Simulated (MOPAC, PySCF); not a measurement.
C4H15InN2Si, SMILES `C[N](C)[In]([N](C)C)[SiH3]` (C–N–In–Si torsion 13°, Si–In–N–C torsion -166°), neutral singlet in the gas phase. 

Cartesian coordinates (Å):
SMILES: [SiH3][In]([N](C)C)[N](C)C
```xyz
23

C     -2.7768     0.6324    -1.0174
N     -1.7172    -0.1827    -0.4736
C     -2.0778    -1.5739    -0.3524
In     0.0876     0.6479     0.0530
Si     0.3636     3.2007     0.2172
N      1.6320    -0.6559     0.4212
C      1.6449    -2.0586     0.0854
C      2.8453    -0.2168     1.0683
H     -2.4853     1.6952    -1.0567
H     -3.0558     0.3331    -2.0514
H     -3.7061     0.5693    -0.4107
H     -1.2835    -2.1543     0.1390
H     -2.9993    -1.7063     0.2545
H     -2.2798    -2.0513    -1.3364
H     -0.7442     3.8043     1.0159
H      0.3429     3.8193    -1.1422
H      1.6591     3.5551     0.8689
H      0.7448    -2.3466    -0.4769
H      2.5204    -2.3194    -0.5477
H      1.7017    -2.7130     0.9828
H      3.7445    -0.4099     0.4441
H      2.8195     0.8649     1.2779
H      3.0196    -0.7336     2.0373
```
Charge 0, multiplicity 1.

All levels are single points at this geometry (B3LYP-D3(BJ)/def2-SVP); Pople sets use spherical d functions. Orbital energies aren't observables, and empty levels follow the basis.

```json
[
 {"level": "M06-2X/def2-TZVP in PySCF", "HOMO (eV)": "-6.82", "LUMO (eV)": "-0.61", "gap (eV)": "6.21", "dipole (D)": "0.20", "vertical IE, Delta-SCF (eV)": "7.39"},
 {"level": "BP86/6-31G* (LANL2DZ on In) in PySCF", "HOMO (eV)": "-4.19", "LUMO (eV)": "-1.52", "gap (eV)": "2.67", "dipole (D)": "0.30", "vertical IE, Delta-SCF (eV)": "–"},
 {"level": "M06-2X/6-31G* (LANL2DZ on In) in PySCF", "HOMO (eV)": "-6.57", "LUMO (eV)": "-0.33", "gap (eV)": "6.25", "dipole (D)": "0.08", "vertical IE, Delta-SCF (eV)": "–"},
 {"level": "PBE/6-31G* (LANL2DZ on In) in PySCF", "HOMO (eV)": "-4.08", "LUMO (eV)": "-1.48", "gap (eV)": "2.61", "dipole (D)": "0.29", "vertical IE, Delta-SCF (eV)": "6.48"},
 {"level": "PM3 in MOPAC", "HOMO (eV)": "-8.15", "LUMO (eV)": "-1.73", "gap (eV)": "6.42", "dipole (D)": "0.45", "vertical IE, Delta-SCF (eV)": "–"},
 {"level": "PM6 in MOPAC", "HOMO (eV)": "-7.49", "LUMO (eV)": "-0.23", "gap (eV)": "7.26", "dipole (D)": "0.70", "vertical IE, Delta-SCF (eV)": "–"}
]
```
